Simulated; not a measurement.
A nudged elastic band was laid between two geometries of BFH4SSi (8 atoms, charge 0, multiplicity 1).

The calculation used RKS PBE-D4/6-31G* in the program.

```
movable images  : 7
climbing image  : yes
spring          : 5.0 eV/Å²
optimiser       : quadratic models (default)
start path      : through a guess of the saddle point
force threshold : 0.05 eV/Å
iteration limit : 53
end points      : relaxed
```

Initial state:

```xyz
8
Properties=species:S:1:pos:R:3
F -1.403 -1.494 0.510
B -0.790 -0.435 1.048
Si 0.235 0.779 -0.234
S 1.723 -0.461 -1.231
H -0.869 -0.308 2.249
H -0.686 1.442 -1.226
H 1.040 1.846 0.442
H 0.842 -1.426 -1.615
```

Final state:

```xyz
8
Properties=species:S:1:pos:R:3
F -1.614 -1.369 0.494
B -0.977 -0.228 0.852
Si 0.777 0.316 0.107
S 1.613 -0.126 -1.821
H -1.202 0.328 1.902
H -0.962 0.713 -0.114
H 1.105 1.770 0.300
H 1.352 -1.461 -1.776
```

Which bonds break or form, and what moves?

No bond is made or broken.

What energy profile does the band end with?

The forces met the threshold. The highest image is number 5 of 0 to 8, 0.50 eV above the first end and 0.07 eV above the last; the last end lies 0.43 eV above the first. A structure lower than the first end lies on the path between it and the top, so the climb from that side starts below the end, which may itself be a saddle point or a shallow side well. A vibrational analysis at the climbing image gives one clearly imaginary mode, 406i cm⁻¹: a first-order saddle point.

```tsv
image	path coordinate (Å)	energy (eV)
0	0.00	0.00
1	0.48	-0.01
2	0.96	0.01
3	1.44	0.13
4	1.92	0.33
5	2.40	0.50
6	2.55	0.48
7	2.71	0.44
8	2.86	0.43
```

What is the geometry of the highest image?


```xyz
8
Properties=species:S:1:pos:R:3
F -1.523 -1.437 0.512
B -0.883 -0.331 0.926
Si 0.640 0.440 0.002
S 1.595 -0.177 -1.822
H -1.294 0.316 1.860
H -0.906 0.850 -0.259
H 1.167 1.779 0.398
H 1.297 -1.497 -1.672
```

Run time: 5.3 min on 1 thread of Arm Neoverse N1, with other jobs on the host, peak memory 0.15 GiB.
